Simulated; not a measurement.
```xyz
14

C    -0.552   -0.192   -1.446
B     0.402   -0.099   -0.158
C     0.593    1.353    0.500
N    -0.318   -1.056    1.025
F     1.623   -0.784   -0.333
H    -0.112    0.377   -2.270
H    -1.552    0.226   -1.280
H    -0.676   -1.219   -1.810
H     1.101    2.013   -0.209
H     1.215    1.331    1.404
H    -0.353    1.843    0.758
H    -1.234   -0.711    1.291
H     0.276   -1.076    1.849
H    -0.413   -2.005    0.677
```

The species carries charge 0 and has multiplicity 1.

Problem. List the r2SCAN/def2-TZVPP orbital energies in eV. (Estimate.)

Solution. Computed: Occupied: -664.17, -387.32, -271.46, -271.46, -180.01, -29.39, -24.91, -17.60, -16.87, -14.19, -14.08, -12.69, -10.97, -9.83, -9.74, -9.00, -8.85, -8.71, -8.41, -7.35, -6.24. Lowest empty: -0.01, 1.72, 1.85, 2.16, 2.99, 3.16, 3.60, 3.91.
